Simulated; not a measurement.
Pa29+, 62 electrons, occupied as [Kr] 4d10 4f14 5s2. Method: non-relativistic Kohn-Sham, TPSS, spin-polarised, spherical densities, point nucleus; meta-GGA in the generalised Kohn-Sham scheme; relativity is left out, which matters for an element this heavy; computed with a radial shooting solver on a logarithmic mesh with Libxc functionals.

Normalised radial functions P(r) = r R(r), r in bohr:

r               4d       5s
0.0006267   0.0000   0.0491
0.0007179   0.0000   0.0558
0.000816    0.0000   0.0628
0.0009349   0.0000   0.0712
0.001063    0.0000   0.0799
0.001208    0.0000   0.0896
0.001384    0.0001   0.1010
0.001572    0.0001   0.1127
0.001787    0.0001   0.1255
0.002048    0.0002   0.1403
0.002327    0.0003   0.1552
0.002666    0.0004   0.1720
0.00303     0.0006   0.1886
0.003444    0.0009   0.2056
0.003946    0.0013   0.2239
0.004485    0.0019   0.2407
0.005097    0.0027   0.2564
0.005839    0.0040   0.2710
0.006637    0.0057   0.2818
0.007604    0.0083   0.2885
0.008642    0.0118   0.2889
0.009822    0.0168   0.2818
0.01125     0.0241   0.2642
0.01279     0.0338   0.2362
0.01465     0.0482   0.1926
0.01665     0.0666   0.1373
0.01893     0.0914   0.0681
0.02169     0.1266  -0.0198
0.02465     0.1703  -0.1129
0.02801     0.2263  -0.2110
0.03209     0.3016  -0.3123
0.03648     0.3889  -0.3940
0.04179     0.4996  -0.4523
0.0475      0.6190  -0.4665
0.05398     0.7487  -0.4291
0.06185     0.8885  -0.3245
0.07029     1.0084  -0.1656
0.07989     1.0988   0.0399
0.09153     1.1382   0.2804
0.104       1.0971   0.4870
0.1192      0.9463   0.6323
0.1355      0.6904   0.6523
0.154       0.3259   0.5300
0.1764     -0.1562   0.2460
0.2005     -0.6549  -0.1231
0.2297     -1.1656  -0.5328
0.261      -1.5598  -0.8273
0.2967     -1.8127  -0.9347
0.3399     -1.8908  -0.7796
0.3863     -1.7855  -0.3875
0.4391     -1.5423   0.1646
0.503      -1.1968   0.7836
0.5717     -0.8549   1.2484
0.655      -0.5339   1.4953
0.7444     -0.3046   1.4609
0.8461     -0.1528   1.2185
0.9694     -0.0626   0.8515
1.102      -0.0228   0.5179
1.252      -0.0069   0.2664
1.435      -0.0015   0.1074
1.63       -0.0003   0.0370
1.868      0.0000   0.0093
2.123      0.0000   0.0019

4d: eigenvalue -1454.5 eV, 1 radial node at r = 0.169 bohr, <r> = 0.361 bohr, 90 % of the charge inside 0.530 bohr. 5s: eigenvalue -893.68 eV, 4 radial nodes at r = 0.0211, 0.0780, 0.193, 0.424 bohr, <r> = 0.690 bohr, 90 % of the charge inside 0.958 bohr.

Time and hardware: the run behind this took 0.27 s of wall time on one thread (processor not recorded).
